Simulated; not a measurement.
All-electron atom: Pu in [Rn] 5f6 6f2 (not the ground configuration).

Calculated with a radial shooting solver on a logarithmic mesh with Libxc functionals: scalar-relativistic Kohn-Sham, LDA (Slater exchange, VWN5 correlation), spin-unpolarised, spherical densities, finite nucleus; Fermi nuclear charge, rms radius 5.8948 fm.

Energy parts (eV):
total: -803666.26
kinetic: 952078.53
electron-nucleus: -2040660.91
Hartree: 297869.79
exchange-correlation: -12953.68

Orbitals (lengths in bohr, moments of r in powers of bohr; <r^-3> diverges for s and p1/2; r(max) is where P^2 peaks):
| orbital | occ. | eigenvalue (eV) | r(max) | <1/r> | <r^-3> |
|---|---|---|---|---|---|
| 1s | 2 | -122092.8 | 0.007824 | 127.3 | - |
| 2s | 2 | -23026.45 | 0.04676 | 30.04 | - |
| 2p | 6 | -19008.82 | 0.04017 | 24.82 | 52030 |
| 3s | 2 | -5858.788 | 0.1325 | 11.06 | - |
| 3p | 6 | -4748.809 | 0.1357 | 9.594 | 12720 |
| 3d | 10 | -3812.336 | 0.1110 | 8.881 | 1388 |
| 4s | 2 | -1515.051 | 0.2946 | 4.835 | - |
| 4p | 6 | -1152.494 | 0.3159 | 4.232 | 3385 |
| 4d | 10 | -797.2259 | 0.3187 | 3.823 | 337.9 |
| 4f | 14 | -424.4054 | 0.2752 | 3.483 | 76.25 |
| 5s | 2 | -344.3475 | 0.6082 | 2.202 | - |
| 5p | 6 | -230.5458 | 0.6768 | 1.893 | 826.2 |
| 5d | 10 | -113.5942 | 0.7628 | 1.573 | 67.49 |
| 6s | 2 | -56.8555 | 1.293 | 0.9318 | - |
| 6p | 6 | -30.2316 | 1.558 | 0.7311 | 126.9 |
| 5f | 6 | -9.7131 | 0.9932 | 0.9769 | 6.539 |
| 6f | 2 | -0.6367 | 9.441 | 0.1091 | 0.03228 |

The highest occupied level is 6f at -0.637 eV. Summed over all electrons, <r^2> = 318.3 bohr^2, which gives a Langevin (diamagnetic) susceptibility term of -252 x 10^-6 cm^3/mol.

The run behind this took 0.2 s (wall time) on one thread (processor not recorded).
